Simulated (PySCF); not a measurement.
Predicted spectroscopic data

Theoretical values (PySCF 2.14.0 with density-fitted response routines): GIAO PBE0/pcSseg-1 shieldings, GFN2-xTB structure. Gas phase, non-relativistic Hamiltonian, single conformer, equivalent nuclei averaged.

Scale: TMS for 1H (31.72 ppm) and 13C (186.93 ppm) (reference shieldings calculated alike). Splittings of carbon signals by F and P are missing where no couplings were computed. Where no couplings were computed, multiplicities follow the n + 1 count of equivalent neighbours, and m marks all less simple cases (inequivalent or close neighbours, rings, F or P nearby). Shifts are as computed. Against solution values, carbons near 30 ppm lie about +3 ppm off and those near 130 ppm about +5 ppm; carbons on Cl a further +6 ppm (rms about the fit 2.1 ppm; single classes can miss by 10 ppm). Of 1328 compounds with measured shifts, 309 miss one by over three times the rms of a fit or turn the order of signals round; such compounds aren't used in these exercises. Signals without a measured value on file couldn't be tested in this way; 1H shifts scatter by 0.2 ppm about their fit, and single ones miss by 0.5 ppm. Carbons bonded to Cl come out too deshielded.

**1.** SMILES COC(CCl)OC, C4H9ClO2. 1H NMR (600 MHz, computed): δ 4.22 (t, 1H), 3.68 (s, 6H), 3.59 (d, 2H). 13C{1H} NMR (computed): δ 112.0, 59.6, 54.0.

**2.** SMILES C1(O[SiH3])=CC(=C)C1=C, C6H8OSi. 1H NMR (600 MHz, computed): δ 6.09 (s, 1H), 5.13 (m, 1H), 5.09 (m, 1H), 5.08 (s, 3H), 4.95 (m, 1H), 4.86 (m, 1H). 13C{1H} NMR (computed): δ 171.2 (C), 156.2 (C), 149.0 (C), 127.1 (CH), 99.2 (CH2), 95.5 (CH2).

**3.** `InChI=1S/C7H4FNO/c8-7-3-5-1-2-9-4-6(5)10-7/h1-4H`. 1H NMR (600 MHz, computed): δ 9.04 (s, 1H), 8.86 (d, 1H), 7.69 (d, 1H), 6.17 (m, 1H). 13C{1H} NMR (computed): δ 172.7, 150.8, 149.2, 141.1, 137.7, 119.6, 85.9.

Run times: 3 timed runs behind this (PBE0/pcSseg-1 NMR shielding; inputs of 14 to 16 atoms) took 22 to 46 s of wall time each, on one thread of Arm Neoverse N1 or Arm Neoverse V1. The hosts were shared with other jobs, which can slow a run.
